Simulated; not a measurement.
Lv, configuration [Rn] 5f14 6d10 7s2 7p4 (a chosen configuration; the ground configuration is not known). Method: scalar-relativistic Kohn-Sham, TASK exchange with Perdew-Wang LDA correlation, spin-polarised, spherical densities, finite nucleus; open shells are filled with parallel spins first (spin-orbit coupling, left out, can overturn this in heavy ions); meta-GGA in the generalised Kohn-Sham scheme; Fermi nuclear charge, rms radius 6.12 fm (estimated from 0.836 A^(1/3) + 0.57 fm); computed with a radial shooting solver on a logarithmic mesh with Libxc functionals.

Local quantities along the radius. ELF = 1/(1 + alpha^2) is the electron localisation function; alpha = (tau - tau_W)/tau_unif compares the Pauli kinetic energy density with that of the uniform gas (summed over spins); 4 pi r^2 rho is in e/bohr; -r V(r) is the screened charge that the Kohn-Sham potential of spin up presents (atomic units). tau is taken from the large components.

r (bohr)     ELF    alpha  4 pi r^2 rho  -r V(r)
0.0008216  1.000  0.01445         71.74    115.4
0.001131   1.000  0.01971         94.93    115.0
0.001546   0.999  0.02807         120.9    114.6
0.002129   0.998  0.04317         148.6    114.0
0.002932   0.995  0.07247         172.9    113.2
0.004037   0.982   0.1358         187.3    112.2
0.00556    0.924   0.2868         186.0    111.0
0.007656   0.703   0.6498         170.2    109.3
0.01054    0.390    1.250         154.7    106.9
0.01452    0.364    1.322         164.8    104.2
0.01984    0.607   0.8045         207.3    100.7
0.02732    0.758   0.5649         245.4    96.25
0.03762    0.612   0.7957         226.5    90.82
0.05181    0.348    1.368         194.2    84.17
0.07135    0.570   0.8683         229.3    76.60
0.09825    0.667   0.7060         235.9    67.94
0.1353     0.352    1.356         173.6    58.33
0.1863     0.601   0.8150         191.0    48.56
0.2546     0.636   0.7569         155.5    39.16
0.3506     0.297    1.538         83.13    29.95
0.4828     0.641   0.7484         84.04    21.90
0.6648     0.504   0.9923         54.82    14.92
0.9156     0.477    1.047         30.62    9.698
1.261      0.561   0.8853         17.92    6.024
1.736      0.468    1.065         8.455    3.598
2.391      0.497    1.005         3.744    2.252
3.267      0.568   0.8717         1.569    1.575
4.499      0.399    1.226        0.4338   0.9466
6.195      0.067    3.719       0.05687  -0.5774
8.532      0.002    20.67      0.003235   0.1668

On this mesh the ELF has minima near r = 0.012, 0.052, 0.14, 0.35, 0.78, 2.0 bohr, which separate the shells, and maxima near 0.027 (0.76), 0.084 (0.68), 0.22 (0.70), 0.48 (0.64), 1.3 (0.56), 3.3 (0.57).

The run behind this took 0.41 s on one thread of Arm Neoverse V1. The host was shared with other jobs, which can slow a run.
